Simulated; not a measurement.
Species: Eu. Configuration: [Xe] 4f7 6s1.5 5d0.5 (fractional occupations, a model configuration).

Method: scalar-relativistic Kohn-Sham, PBEsol, spin-polarised, spherical densities, point nucleus; open shells are filled with parallel spins first (spin-orbit coupling, left out, can overturn this in heavy ions); computed with a radial shooting solver on a logarithmic mesh with Libxc functionals.

Energy parts (eV):
part                      energy
total                 -294987.22
kinetic                316030.81
electron-nucleus      -719243.27
Hartree                114718.85
exchange-correlation    -6493.61

Orbitals (lengths in bohr, moments of r in powers of bohr):
| orbital | occ. | eigenvalue (eV) | <r^2> |
|---|---|---|---|
| 1s up | 1 | -48349.13 | 0.0006795 |
| 1s down | 1 | -48349.12 | 0.0006795 |
| 2s up | 1 | -7938.198 | 0.01069 |
| 2s down | 1 | -7938.133 | 0.01069 |
| 2p up | 3 | -7073.075 | 0.008594 |
| 2p down | 3 | -7073.029 | 0.008594 |
| 3s up | 1 | -1746.101 | 0.07127 |
| 3s down | 1 | -1743.774 | 0.07115 |
| 3p up | 3 | -1476.912 | 0.07141 |
| 3p down | 3 | -1474.598 | 0.07126 |
| 3d up | 5 | -1116.693 | 0.06013 |
| 3d down | 5 | -1114.904 | 0.05995 |
| 4s up | 1 | -347.3193 | 0.3621 |
| 4s down | 1 | -341.7883 | 0.3619 |
| 4p up | 3 | -258.7893 | 0.4092 |
| 4p down | 3 | -253.2729 | 0.4092 |
| 4d up | 5 | -135.5090 | 0.4973 |
| 4d down | 5 | -130.0169 | 0.4987 |
| 4f up | 7 | -3.4657 | 1.278 |
| 5s up | 1 | -45.0147 | 2.130 |
| 5s down | 1 | -41.7775 | 2.203 |
| 5p up | 3 | -23.9329 | 3.007 |
| 5p down | 3 | -21.4380 | 3.155 |
| 5d up | 0.5 | -1.5896 | 14.53 |
| 5d down | 0 | -0.5782 | 23.03 |
| 6s up | 1 | -3.7051 | 20.51 |
| 6s down | 0.5 | -2.9004 | 23.10 |

The highest occupied level is 5d up at -1.590 eV. Summed over all electrons, <r^2> = 80.50 bohr^2, which gives a Langevin (diamagnetic) susceptibility term of -63.8 x 10^-6 cm^3/mol.

The calculation behind this took 0.28 s (wall time) on one thread (processor not recorded).
